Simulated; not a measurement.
A made-up structure of C2H5NSi, closed shell:

```
9
angstrom
C 0.0154 -1.0077 0.9509
Si -0.4461 0.0712 -1.6159
C 0.3931 -1.0133 -0.2999
N -0.3495 1.5328 -0.6355
H -0.7207 2.4127 -0.9939
H 0.2348 1.6613 0.1906
H 1.1214 -1.7971 -0.5211
H 0.4027 -1.6625 1.6890
H -0.6779 -0.2641 1.2509
```

It is relaxed with PBE-D4/def2-SVP and then PBE0-D4/def2-TZVP. Atoms count as bonded within 1.22 times the sum of their covalent radii (H–H: 0.88 Å). The end point is not checked to be a true minimum.

(1) Does its bonding change? (Judge from chemistry; the calculation decides.)

Results:

(1) The calculation gives: No: no bond forms or breaks.

Where it ends: The first stage lowers the energy by 0.23 eV in 9 steps. It ends as C₂H₅NSi ([CH2][CH][Si][NH2]):
```
9
angstrom
C 0.0477 -1.0085 0.9984
Si -0.3456 0.1180 -1.6089
C 0.4052 -1.0157 -0.2871
N -0.3243 1.5701 -0.7108
H -0.7136 2.4261 -1.0725
H 0.0875 1.6876 0.2040
H 1.0548 -1.8284 -0.6160
H 0.4003 -1.7513 1.7104
H -0.6387 -0.2646 1.3976
```

Labels in which every atom is bracketed show which atoms are joined, not bond orders.

For scale, one of the runs: PBE0-D4/def2-TZVP relaxation, 160 basis functions, launched by `dft run in.yaml --threads 2 --pin off --events-out ev --progress --plain --max-ram 4352MiB`. The run took about 30 s on 2 CPU threads of an Arm Neoverse V1 (shared host).
